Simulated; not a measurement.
Initial-state core-level shifts of the fermium ion Fm3+ when its valence configuration changes from [Rn] 5f11. Calculated with a radial shooting solver on a logarithmic mesh with Libxc functionals: scalar-relativistic Kohn-Sham, PBE, spin-polarised, spherical densities, finite nucleus; open shells are filled with parallel spins first (spin-orbit coupling, left out, can overturn this in heavy ions); Fermi nuclear charge, rms radius 5.89 fm (estimated from 0.836 A^(1/3) + 0.57 fm). Shifts are changes of the shell-averaged eigenvalues in eV (positive: less bound); the change of the density at the nucleus, which sets a Mossbauer isomer shift, is in e/bohr^3, on a base of 1.368e+07.

valence               2p       3s       4s       5s  density at nucleus
5f10 6d1          -6.121   -6.530   -6.466   -6.311                +183
5f10 7s1          -8.227   -8.591   -8.513   -8.351                +793
5f10 7p1          -9.839  -10.198  -10.124   -9.959                +206
5f8 6d2 7s1      -21.414  -22.768  -22.466  -21.756               +1296
5f9 7s2          -17.092  -17.864  -17.670  -17.258               +1710
5f9 6d1 7s1      -14.718  -15.548  -15.374  -14.977               +1039
5f9.5 7p1.5      -14.941  -15.500  -15.374  -15.093                +321
5f9 7p2          -20.151  -20.924  -20.735  -20.311                +444
5f7.5 6d2 7s1.5  -26.128  -27.737  -27.346  -26.434               +1776

Timing: 10 timed runs behind this took 0.34 to 0.38 s of wall time each (median 0.36 s), on one thread (processor not recorded).
